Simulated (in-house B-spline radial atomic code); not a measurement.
Whole-atom quantities along the 44-electron series, configuration [Kr] 4d8. Breit and QED terms are first order and not part of the total energy; the density at the nucleus is averaged over the nuclear charge. Computed with a B-spline radial code for spherical atoms: Dirac-Hartree-Fock, average of the configuration, finite nuclei.

```json
{"ion": "Bi39+", "Z": "83", "E/Z² (Eh)": "-2.9988", "Σ<r²> (bohr²)": "3.0157", "n(0)/Z³ (bohr⁻³)": "4.6679", "Lamb diamagnetic shielding (ppm)": "10596.8", "repulsion over attraction": "0.093132", "Breit energy (eV)": "679.15", "self-energy (eV)": "599.63", "vacuum polarisation (eV)": "-123.21", "Dirac less non-relativistic energy (Eh)": "-1471.04"}
{"ion": "Po40+", "Z": "84", "E/Z² (Eh)": "-3.0131", "Σ<r²> (bohr²)": "2.9106", "n(0)/Z³ (bohr⁻³)": "4.8658", "Lamb diamagnetic shielding (ppm)": "10790.3", "repulsion over attraction": "0.091908", "Breit energy (eV)": "708.11", "self-energy (eV)": "629.54", "vacuum polarisation (eV)": "-131.29", "Dirac less non-relativistic energy (Eh)": "-1554.9"}
{"ion": "At41+", "Z": "85", "E/Z² (Eh)": "-3.0276", "Σ<r²> (bohr²)": "2.8106", "n(0)/Z³ (bohr⁻³)": "5.1025", "Lamb diamagnetic shielding (ppm)": "10986.8", "repulsion over attraction": "0.0907", "Breit energy (eV)": "738.02", "self-energy (eV)": "660.76", "vacuum polarisation (eV)": "-139.93", "Dirac less non-relativistic energy (Eh)": "-1642.86"}
{"ion": "Rn42+", "Z": "86", "E/Z² (Eh)": "-3.0419", "Σ<r²> (bohr²)": "2.7155", "n(0)/Z³ (bohr⁻³)": "5.2735", "Lamb diamagnetic shielding (ppm)": "11185.7", "repulsion over attraction": "0.089512", "Breit energy (eV)": "768.84", "self-energy (eV)": "693.32", "vacuum polarisation (eV)": "-148.96", "Dirac less non-relativistic energy (Eh)": "-1734.54"}
{"ion": "Fr43+", "Z": "87", "E/Z² (Eh)": "-3.0564", "Σ<r²> (bohr²)": "2.6249", "n(0)/Z³ (bohr⁻³)": "5.5222", "Lamb diamagnetic shielding (ppm)": "11388.2", "repulsion over attraction": "0.088336", "Breit energy (eV)": "800.68", "self-energy (eV)": "727.33", "vacuum polarisation (eV)": "-158.69", "Dirac less non-relativistic energy (Eh)": "-1830.87"}
{"ion": "Ra44+", "Z": "88", "E/Z² (Eh)": "?", "Σ<r²> (bohr²)": "?", "n(0)/Z³ (bohr⁻³)": "?", "Lamb diamagnetic shielding (ppm)": "?", "repulsion over attraction": "?", "Breit energy (eV)": "?", "self-energy (eV)": "?", "vacuum polarisation (eV)": "?", "Dirac less non-relativistic energy (Eh)": "?"}
{"ion": "Ac45+", "Z": "89", "E/Z² (Eh)": "?", "Σ<r²> (bohr²)": "?", "n(0)/Z³ (bohr⁻³)": "?", "Lamb diamagnetic shielding (ppm)": "?", "repulsion over attraction": "?", "Breit energy (eV)": "?", "self-energy (eV)": "?", "vacuum polarisation (eV)": "?", "Dirac less non-relativistic energy (Eh)": "?"}
{"ion": "Th46+", "Z": "90", "E/Z² (Eh)": "-3.1001", "Σ<r²> (bohr²)": "2.3775", "n(0)/Z³ (bohr⁻³)": "6.3163", "Lamb diamagnetic shielding (ppm)": "12015.6", "repulsion over attraction": "0.084899", "Breit energy (eV)": "902.33", "self-energy (eV)": "838.72", "vacuum polarisation (eV)": "-191.68", "Dirac less non-relativistic energy (Eh)": "-2147.24"}
{"ion": "Pa47+", "Z": "91", "E/Z² (Eh)": "-3.1148", "Σ<r²> (bohr²)": "2.3024", "n(0)/Z³ (bohr⁻³)": "6.6855", "Lamb diamagnetic shielding (ppm)": "12232.6", "repulsion over attraction": "0.083777", "Breit energy (eV)": "938.42", "self-energy (eV)": "879.24", "vacuum polarisation (eV)": "-204.31", "Dirac less non-relativistic energy (Eh)": "-2263.01"}
{"ion": "U48+", "Z": "92", "E/Z² (Eh)": "?", "Σ<r²> (bohr²)": "?", "n(0)/Z³ (bohr⁻³)": "?", "Lamb diamagnetic shielding (ppm)": "?", "repulsion over attraction": "?", "Breit energy (eV)": "?", "self-energy (eV)": "?", "vacuum polarisation (eV)": "?", "Dirac less non-relativistic energy (Eh)": "?"}
{"ion": "Np49+", "Z": "93", "E/Z² (Eh)": "-3.1445", "Σ<r²> (bohr²)": "2.1619", "n(0)/Z³ (bohr⁻³)": "7.3522", "Lamb diamagnetic shielding (ppm)": "12677.3", "repulsion over attraction": "0.081578", "Breit energy (eV)": "1013.93", "self-energy (eV)": "965.92", "vacuum polarisation (eV)": "-231.71", "Dirac less non-relativistic energy (Eh)": "-2509.81"}
{"ion": "Pu50+", "Z": "94", "E/Z² (Eh)": "-3.1594", "Σ<r²> (bohr²)": "2.0962", "n(0)/Z³ (bohr⁻³)": "7.6149", "Lamb diamagnetic shielding (ppm)": "12904.9", "repulsion over attraction": "0.080503", "Breit energy (eV)": "1053.39", "self-energy (eV)": "1012.28", "vacuum polarisation (eV)": "-246.45", "Dirac less non-relativistic energy (Eh)": "-2640.99"}
```

(1) Fill in the row of Ra44+.

(2) Fill in the row of Ac45+.

(3) Fill in the row of U48+.

(4) With what power of Z does the column «Σ<r²> (bohr²)» change over this range?

## Answers

(1) E/Z² (Eh): -3.0709; Σ<r²> (bohr²): 2.5385; n(0)/Z³ (bohr⁻³): 5.7743; Lamb diamagnetic shielding (ppm): 11593.9; repulsion over attraction: 0.087176; Breit energy (eV): 833.52; self-energy (eV): 762.85; vacuum polarisation (eV): -169.02; Dirac less non-relativistic energy (Eh): -1931.61.

(2) E/Z² (Eh): -3.0855; Σ<r²> (bohr²): 2.4562; n(0)/Z³ (bohr⁻³): 6.0841; Lamb diamagnetic shielding (ppm): 11803.4; repulsion over attraction: 0.086028; Breit energy (eV): 867.42; self-energy (eV): 799.97; vacuum polarisation (eV): -180.12; Dirac less non-relativistic energy (Eh): -2037.28.

(3) E/Z² (Eh): -3.1295; Σ<r²> (bohr²): 2.2306; n(0)/Z³ (bohr⁻³): 6.9167; Lamb diamagnetic shielding (ppm): 12452; repulsion over attraction: 0.082677; Breit energy (eV): 975.53; self-energy (eV): 921.57; vacuum polarisation (eV): -217.31; Dirac less non-relativistic energy (Eh): -2383.06.

(4) A fit of the logarithm of its size against log Z from Z = 83 to 94 has slope -2.92. Unscreened non-relativistic hydrogenic orbitals would give -2.

Timing: 24 timed runs behind this took 0.05 to 1.3 s of wall time each (median 0.24 s), on one thread (processor not recorded).
